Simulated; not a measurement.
Values are calculated unless marked as measured or tabulated.
Ge III, 30 electrons, occupied as [Ar] 3d8 4s2 4f2 (not the ground configuration). Code: a radial shooting solver on a logarithmic mesh with Libxc functionals. Model: Dirac Kohn-Sham, BLYP, spin-unpolarised, spherical densities, point nucleus; open shells fill j = l - 1/2 first.

Normalised radial functions P(r) = r R(r) (large component), r in bohr:

r,3p1/2,3d3/2,4s1/2
0.005805,0.0153,0.0001,0.0845
0.007743,0.0250,0.0002,0.1045
0.01041,0.0413,0.0005,0.1268
0.01388,0.0671,0.0012,0.1476
0.01867,0.1089,0.0027,0.1636
0.0249,0.1710,0.0060,0.1667
0.03347,0.2637,0.0132,0.1471
0.04464,0.3848,0.0277,0.0953
0.06002,0.5327,0.0574,0.0026
0.08006,0.6694,0.1121,-0.1175
0.1068,0.7378,0.2078,-0.2339
0.1436,0.6446,0.3658,-0.2858
0.1915,0.3152,0.5836,-0.2031
0.2574,-0.2607,0.8505,0.0355
0.3433,-0.8895,1.0885,0.3197
0.4616,-1.3180,1.2155,0.4588
0.6157,-1.3176,1.1533,0.2788
0.8278,-0.9488,0.9121,-0.1914
1.104,-0.4961,0.5952,-0.6727
1.473,-0.1779,0.3059,-0.8884
1.98,-0.0378,0.1115,-0.7318
2.641,-0.0045,0.0274,-0.3934
3.55,-0.0002,0.0036,-0.1258
4.735,0.0000,0.0002,-0.0229
6.366,0.0000,0.0000,-0.0018
8.491,0.0000,0.0000,-0.0001
11.42,0.0000,0.0000,0.0000
15.23,0.0000,0.0000,0.0000

3p1/2: eigenvalue -175.57 eV, 1 radial node at r = 0.228 bohr, <r> = 0.624 bohr, 90 % of the charge inside 0.953 bohr. 3d3/2: eigenvalue -85.517 eV, 0 radial nodes, <r> = 0.664 bohr, 90 % of the charge inside 1.09 bohr. 4s1/2: eigenvalue -45.825 eV, 3 radial nodes at r = 0.0604, 0.248, 0.743 bohr, <r> = 1.68 bohr, 90 % of the charge inside 2.45 bohr.

Timing: the calculation behind this needed 0.1 s (wall time) on one thread (processor not recorded).
